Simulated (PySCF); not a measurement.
C$_{5}$H$_{15}$NSi, charge +1, doublet, at a GFN2-xTB geometry (a state made from the parent by changing its charge; the spin is typed, not shown lowest). Base run: PySCF with MP2/6-31G**.

PySCF was given this input:
```python
from pyscf import gto, scf, mp

mol = gto.M(
    atom='''
C     1.666317   -1.077352    0.994448
N     1.084801   -0.233620    0.010389
C     1.988858    0.267859   -0.963567
Si   -0.643240    0.180769    0.016329
C    -1.417057   -1.242761   -1.028092
C    -1.252987    0.100389    1.813155
C    -0.851837    1.854162   -0.853508
H     0.900543   -1.563088    1.591277
H     2.310076   -1.831050    0.532774
H     2.306869   -0.494861    1.668099
H     2.593972   -0.539119   -1.386788
H     1.458128    0.783268   -1.757709
H     2.693758    0.972436   -0.505498
H    -1.225679   -2.207675   -0.571034
H    -2.488698   -1.086390   -1.078512
H    -1.016278   -1.244536   -2.036026
H    -0.595008    0.641151    2.487629
H    -1.353438   -0.916512    2.181685
H    -2.235210    0.559141    1.879497
H    -1.855895    2.229021   -0.676858
H    -0.724266    1.790830   -1.930569
H    -0.156890    2.598159   -0.473904
''',
    basis='6-31g**',
    charge=1,
    spin=1,
    verbose=4,
)

mf = scf.UHF(mol)
mf.kernel()

pt = mp.MP2(mf, frozen=11)
pt.kernel()
print('E(MP2) = %.10f' % pt.e_tot)
```

Variants of this job, named by their change:

```
change              basis functions      E (Eh)  MP2 correlation (Eh)  SCF-reference HOMO (eV)  core-seconds (rough)
------------------  ---------------  ----------  --------------------  -----------------------  --------------------
base                            177  -542.21482              -0.95276                   -15.68                   200
basis = STO-3G                   54  -535.37086              -0.33517                   -14.74                     4
basis = pcseg-0                  97  -540.75785              -0.59703                   -15.83                     8
basis = 3-21G                    97         [?]                   [?]                      [?]                     8
basis = 6-31G                    97  -541.68941              -0.59165                   -15.62                    10
basis = 6-31G*                  132         [?]                   [?]                      [?]                    30
basis = def2-SV(P)              132  -541.78703              -0.85115                   -15.85                    30
```

Q: Complete the blanks.

A: 
- basis = 3-21G, E (Eh): -538.94815
- basis = 3-21G, MP2 correlation (Eh): -0.58968
- basis = 3-21G, SCF-reference HOMO (eV): -15.63
- basis = 6-31G*, E (Eh): -542.09551
- basis = 6-31G*, MP2 correlation (Eh): -0.86070
- basis = 6-31G*, SCF-reference HOMO (eV): -15.71

Totals compare only among sets that treat the same electrons; sets with core potentials leave the core out.

Open shells are given as the SCF converged; they aren't shown to be the lowest states, and a large step between rows can be another state.
